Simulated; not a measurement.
Results of a calculation; reference values are marked as such.
Dispersion coefficients C6 (hartree bohr^6) between ground-configuration atoms and ions, from the Casimir-Polder integral (3/pi) of alpha_A(iw) alpha_B(iw). Code: a radial shooting solver on a logarithmic mesh with Libxc functionals. Model: scalar-relativistic Kohn-Sham, LDA (Slater exchange, Perdew-Wang correlation), spin-polarised, spherical densities, finite nucleus; open shells are filled with parallel spins first (spin-orbit coupling, left out, can overturn this in heavy ions); Fermi nuclear charge, rms radius of each element as measured or else 0.836 A^(1/3) + 0.57 fm. Response by self-consistent Sternheimer equations with the Hartree and adiabatic LDA kernel, the relativistic mass of each level held fixed and spin-orbit coupling left out. For heavy and open-shell atoms this level of theory can miss by tens of per cent.

C6      Zr    Ba    Pm+    Pm     Co
Zr    1512
Ba    2541  4453
Pm+   1036  1747  714.2
Pm    2086  3610   1433  2938
Co   775.7  1267  531.6  1049  405.7

Static polarisabilities (bohr^3): Zr ([Kr] 4d2 5s2) 111.4, Ba ([Xe] 6s2) 238.6, Pm+ ([Xe] 4f5 6s1) 79.23, Pm ([Xe] 4f5 6s2) 181.3, Co ([Ar] 3d7 4s2) 49.20. The combination rule 2 Ca Cb / ((alpha_b/alpha_a) Ca + (alpha_a/alpha_b) Cb) gives 3609 for Ba-Pm, against 3610 from the integral.

Cost: 5 timed runs behind this needed 0.8 to 1.6 s of wall time each (median 1.5 s), on one thread (processor not recorded).
